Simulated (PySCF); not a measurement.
## Static response to an electric field

C₉H₁₀O₂.
Numbering: `[CH3:1][CH2:2][O:3][C:4](=[O:5])[c:6]1[cH:7][cH:8][cH:9][cH:10][cH:11]1` (hydrogens: H12, H13, H14 on C1; H15, H16 on C2; H17 on C7; H18 on C8; H19 on C9; H20 on C10; H21 on C11)

Structure used (PBE0-D3(BJ)/def2-SVP), in Å, numbered top down from 1:
```xyz
21
C9H10O2 angstrom
C      4.4011    0.9952   -0.2555
C      3.6316    1.0392    1.0449
O      2.2306    1.1925    0.8253
C      1.5321    0.0813    0.5651
O      2.0227   -1.0202    0.5195
C      0.0875    0.3601    0.3438
C     -0.7533   -0.7246    0.0730
C     -2.1122   -0.5169   -0.1384
C     -2.6354    0.7756   -0.0808
C     -1.7994    1.8597    0.1884
C     -0.4390    1.6551    0.4008
H      4.1382    0.0970   -0.8317
H      5.4823    0.9678   -0.0513
H      4.1885    1.8850   -0.8666
H      3.9177    1.9108    1.6501
H      3.8016    0.1244    1.6324
H     -0.3139   -1.7234    0.0345
H     -2.7681   -1.3645   -0.3494
H     -3.7031    0.9395   -0.2469
H     -2.2116    2.8705    0.2330
H      0.2274    2.4923    0.6123
```

Level: CAM-B3LYP/def2-SVPD (PySCF), static field, nuclei fixed, core orbitals frozen in the response. The polarisability tensor in these axes (au):

```
x   149.12  -0.37   9.45
y    -0.37 112.97   4.15
z     9.45   4.15  74.44
```

Task: Give the principal values, the mean and the anisotropy Δα = √{½[(α1 − α2)² + (α2 − α3)² + (α1 − α3)²]}.

Result: Principal values 72.83, 113.40 and 150.30 au; mean 112.18 au = 16.62 Å³ = 18.50 × 10⁻⁴⁰ C²·m²/J; Δα = 67.12 au (60 % of the mean).

Task: What is the dipole moment, and where does it point?

Result: (-0.47, 1.89, -0.02) D, 1.94 D in size, pointing from the negative to the positive side. Measured along this direction, the outermost atoms are H17 and O5 at the negative end and H20 at the positive end.

Task: Form Σ f/ω² (atomic units) for the 10 lowest TDDFT singlets, given as eV and f, and set it beside the mean polarisability, which is this sum over all singlets: 5.16, 0.0149; 5.28, 0.0004; 5.65, 0.2372; 6.71, 0.2008; 6.83, 0.6894; 7.14, 0.1826; 7.23, 0.0002; 7.34, 0.0008; 7.41, 0.0040; 7.44, 0.0001.

Result: They add up to 22.90 au, 20.4 % of the 112.18 au; the largest single term is 10.95 au, from the state at 6.83 eV. Terms in order: 0.42, 0.01, 5.50, 3.30, 10.95, 2.65, 0.00, 0.01, 0.05, 0.00 au. Higher excitations give the rest. The strengths listed sum to 1.330.

Task: What depolarisation ratio follows for Rayleigh scattering of linearly polarised light, taking the static tensor?

Result: ρ = 3Δα²/(45ᾱ² + 4Δα²) = 13516.1/(566255 + 18021.5) = 0.0231.

Task: How large is μ²/3kT at 298 K beside α?

Result: In Gaussian units μ²/3kT = 30.59 Å³ against 16.62 Å³, a ratio of 1.84; the Debye molar polarisation (4π/3)N_A(α + μ²/3kT) is 119.1 cm³/mol, leaving out the vibrational part.

Task: What molar refraction does this α imply?

Result: Lorentz–Lorenz: R = (4π/3)N_A α = 2.5225 cm³/(mol·Å³) × 16.62 Å³ = 41.9 cm³/mol, in the limit of long wavelengths.

One conformer (not necessarily the lowest) at the PBE0-D3(BJ)/def2-SVP geometry, without solvent, vibrations or thermal averaging.

Timing: the TDDFT CAM-B3LYP/def2-SVPD run behind this (21 atoms in its input) took 58 s of wall time on 2 threads of Intel Xeon 6975P-C, with a peak memory of 2 GiB. The host was shared with other jobs, which can slow a run.
